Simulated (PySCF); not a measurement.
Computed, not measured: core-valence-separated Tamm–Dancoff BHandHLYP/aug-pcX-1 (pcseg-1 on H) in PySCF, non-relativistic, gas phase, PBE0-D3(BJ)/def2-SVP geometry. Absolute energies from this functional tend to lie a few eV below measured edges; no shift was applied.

Main lines of an unknown, eV (oscillator strength): C K: 283.3 (0.039), 283.4 (0.063), 283.7 (0.056), 283.9 (0.057), 284.4 (0.081); N K: 400.4 (0.007), 400.8 (0.041), 403.7 (0.006), 404.0 (0.004). Listed: the first five lines at most of each edge with a tenth or more of its strongest line's intensity; roots within 0.03 eV on the same or equivalent atoms are summed. Only the lowest roots were sought, and the top ones are left out.

**Question.** Which candidate gives them?
A. `OC1=CC=CN=C1`
B. `O=Cn1cccc1`
C. `Oc1ccccn1`
D. `[O-][n+]1ccccc1`

**Answer.** B. 

- `O=Cn1cccc1`: C K: 283.3 (0.039), 283.4 (0.063), 283.7 (0.056), 283.9 (0.057), 284.4 (0.081); N K: 400.4 (0.007), 400.8 (0.041), 403.7 (0.006), 404.0 (0.004). First C line listed at 283.3 eV, hole on the aromatic CH carbon (1s→π*); first N line listed at 400.4 eV, hole on the pyrrole-type nitrogen.
- `Oc1cccnc1`: C K: 282.9 (0.045), 283.0 (0.071), 283.6 (0.124), 284.8 (0.074), 286.1 (0.017); N K: 396.4 (0.061). First C line listed at 282.9 eV, hole on the aromatic CH carbon (1s→π*); first N line listed at 396.4 eV, hole on the pyridine-type nitrogen (1s→π*).
- `[O-][n+]1ccccc1`: C K: 283.0 (0.044), 283.1 (0.133), 283.6 (0.125), 286.2 (0.014), 286.3 (0.038); N K: 399.9 (0.064), 406.1 (0.012). First C line listed at 283.0 eV, hole on the aromatic CH carbon (1s→π*); first N line listed at 399.9 eV, hole on the N-oxide nitrogen (1s→π*).
- `Oc1ccccn1`: C K: 282.8 (0.061), 283.1 (0.052), 283.3 (0.041), 283.4 (0.089), 285.1 (0.080); N K: 396.9 (0.054). First C line listed at 282.8 eV, hole on the aromatic CH carbon (1s→π*); first N line listed at 396.9 eV, hole on the pyridine-type nitrogen (1s→π*).

One conformer each; other structures than these candidates weren't tested.

The values belong to the conformer `[O:1]=[CH:2][n:3]1[cH:4][cH:5][cH:6][cH:7]1`: O1–C2–N3–C4 180°.

Timing: 4 timed runs behind this (inputs of 12 atoms) needed 29 to 67 s of wall time each, on one thread (processor not recorded).
